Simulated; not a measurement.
U, configuration [Rn] 5f4 7s1 7p1 (not the ground configuration).

Method: scalar-relativistic Kohn-Sham, LDA (Slater exchange, Perdew-Wang correlation), spin-polarised, spherical densities, finite nucleus; open shells are filled with parallel spins first (spin-orbit coupling, left out, can overturn this in heavy ions); Fermi nuclear charge, rms radius 5.8571 fm; computed with a radial shooting solver on a logarithmic mesh with Libxc functionals.

Energy parts (hartree):
| part | energy |
|---|---|
| total | -27947.4900 |
| kinetic | 32809.8532 |
| electron-nucleus | -70718.2606 |
| Hartree | 10419.0246 |
| exchange-correlation | -458.1071 |

Orbitals (lengths in bohr, moments of r in powers of bohr; <r^-3> diverges for s and p1/2; r(90%) holds 90 % of the orbital's charge):
orbital  occ.  eigenvalue (hartree)      <r^2>  r(90%)      <r>  <r^-3>
1s up       1             -4256.728  0.0002623  0.0253  0.01367       -
1s down     1             -4256.727  0.0002623  0.0253  0.01367       -
2s up       1             -795.9798   0.003918  0.0896  0.05736       -
2s down     1             -795.9791   0.003917  0.0896  0.05736       -
2p up       3             -662.1005   0.003498  0.0874  0.05341   47450
2p down     3             -662.0999   0.003498  0.0874  0.05341   47450
3s up       1             -200.8932    0.02509   0.217   0.1480       -
3s down     1             -200.8821    0.02509   0.217   0.1480       -
3p up       3             -163.7060    0.02687   0.228   0.1522   11510
3p down     3             -163.6947    0.02687   0.228   0.1521   11510
3d up       5             -131.2576    0.02237   0.214   0.1384    1280
3d down     5             -131.2485    0.02237   0.214   0.1384    1280
4s up       1             -51.07538     0.1159   0.458   0.3205       -
4s down     1             -51.06685     0.1159   0.458   0.3206       -
4p up       3             -38.91699     0.1353   0.498   0.3452    3026
4p down     3             -38.90910     0.1353   0.498   0.3452    3026
4d up       5             -26.63316     0.1476   0.530   0.3582   306.7
4d down     5             -26.62457     0.1476   0.530   0.3582   306.7
4f up       7             -13.60338     0.1474   0.550   0.3547   68.46
4f down     7             -13.59137     0.1473   0.550   0.3546   68.47
5s up       1             -11.29438     0.4982   0.943   0.6676       -
5s down     1             -11.25500     0.4968   0.941   0.6667       -
5p up       3              -7.52984     0.6354    1.07   0.7524   716.3
5p down     3              -7.47881     0.6330    1.07   0.7510   720.3
5d up       5              -3.56800     0.8939    1.29   0.8869   58.57
5d down     5              -3.50384     0.8897    1.29   0.8847   59.06
5f up       4              -0.10243      3.391    2.71    1.605   4.932
5f down     0              -0.03330      3.890    2.88    1.679   4.787
6s up       1              -1.74208      2.455    2.11    1.482       -
6s down     1              -1.66880      2.474    2.12    1.487       -
6p up       3              -0.85597      3.840    2.67    1.845   111.2
6p down     3              -0.79332      3.890    2.69    1.857   108.6
7s up       1              -0.19070      18.45    5.90    4.045       -
7s down     0              -0.14449      19.95    6.20    4.187       -
7p up       1              -0.07263      38.02    8.54    5.792   8.307
7p down     0              -0.04037      51.26    10.1    6.664   5.775

The highest occupied level is 7p up at -1.976 eV. The configuration is held as typed, so some empty levels lie below it. Summed over all electrons, <r^2> = 116.9 bohr^2, which gives a Langevin (diamagnetic) susceptibility term of -92.6 x 10^-6 cm^3/mol.

Time and hardware: the calculation behind this needed 0.58 s of wall time on one thread (processor not recorded).
